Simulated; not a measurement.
Reactions of C3H10Sn, SMILES `CC[CH2][SnH3]`.

Isolated molecules relaxed with PBE0-D4/def2-TZVP; ΔE leaves out vibrations. CCSD(T)/CBS is the MP2 limit (def2-TZVPP, def2-QZVPP) plus CCSD(T) − MP2 in def2-TZVPP, frozen cores. This one scheme is used for every species. Functionals use def2-TZVPP. B3LYP here is the variant with VWN-RPA as its local correlation; programs differ in this. def2 core potentials past Kr. For Br, Ge, Sn outer-core shells are correlated without core-valence functions, which leaves a few kJ/mol of doubt a bond. Scalar relativity is left out up to krypton. One conformer a species, not always the lowest.

```json
{"reaction": "`CC[CH2][SnH3]` + `[Br][SnH3]` → `[SnH3][SnH3]` + `CCCBr`", "CCSD(T)/CBS(def2) (kJ/mol)": "61"}
{"reaction": "`CC[CH2][SnH3]` + `NC[S][AlH2]` → `[AlH2][S][SnH3]` + `CCCCN`", "CCSD(T)/CBS(def2) (kJ/mol)": "-111"}
{"reaction": "`CC[CH2][SnH3]` + `[AlH2][SH]` → `[AlH2][S][SnH3]` + `CCC`", "CCSD(T)/CBS(def2) (kJ/mol)": "?"}
{"reaction": "`CC[CH2][SnH3]` + `FC(F)(F)CBr` → `F[C](F)(F)[SnH3]` + `CCCCBr`", "CCSD(T)/CBS(def2) (kJ/mol)": "24"}
{"reaction": "`CC[CH2][SnH3]` + `C[CH2][GeH]` → `C[CH2][Ge][CH2]C` + `[CH3][SnH3]`", "CCSD(T)/CBS(def2) (kJ/mol)": "-35"}
{"reaction": "`CC[CH2][SnH3]` + `[SH][Zn][Cl]` → `C[S][Zn][Cl]` + `C[CH2][SnH3]`", "CCSD(T)/CBS(def2) (kJ/mol)": "?"}
{"reaction": "`CC[CH2][SnH3]` + `C=COC` → `C=COCCCC` + `[SnH4]`", "CCSD(T)/CBS(def2) (kJ/mol)": "10"}
{"reaction": "`CC[CH2][SnH3]` + CH₃OH → `CCCOC` + `[SnH4]`", "CCSD(T)/CBS(def2) (kJ/mol)": "49"}
{"reaction": "`CC[CH2][SnH3]` → `[CH3][SnH]([CH3])[CH3]`", "CCSD(T)/CBS(def2) (kJ/mol)": "?"}
{"reaction": "`CC[CH2][SnH3]` + `C=CNC` → `C=CN(C)C` + `C[CH2][SnH3]`", "CCSD(T)/CBS(def2) (kJ/mol)": "17"}
```

Problem. Fill in the missing values. (Best estimate.)

Solution. The program gave: `CC[CH2][SnH3]` + `[AlH2][SH]` → `[AlH2][S][SnH3]` + `CCC`: -92.2 kJ/mol; `CC[CH2][SnH3]` + `[SH][Zn][Cl]` → `C[S][Zn][Cl]` + `C[CH2][SnH3]`: +27.9 kJ/mol; `CC[CH2][SnH3]` → `[CH3][SnH]([CH3])[CH3]`: -70.2 kJ/mol.

Largest T1 diagnostic: 0.014, for `[SH][Zn][Cl]`.

Wall-clock times of runs on species here (4 to 19 atoms): PBE0-D4/def2-TZVPP single point (26 runs), 0.6 to 20 s each on 2 to 4 threads, plus one NVIDIA H100 GPU for 3 of the runs; PBE0-D4/def2-TZVP vibrational analysis (22 runs), 20 s to 3.6 min each on 2 to 4 threads, plus one NVIDIA H100 GPU for 2 of the runs. They ran on various AMD EPYC, Arm Neoverse and Intel Xeon processors (where recorded). Some hosts and some GPUs were shared, and the program was a development build.
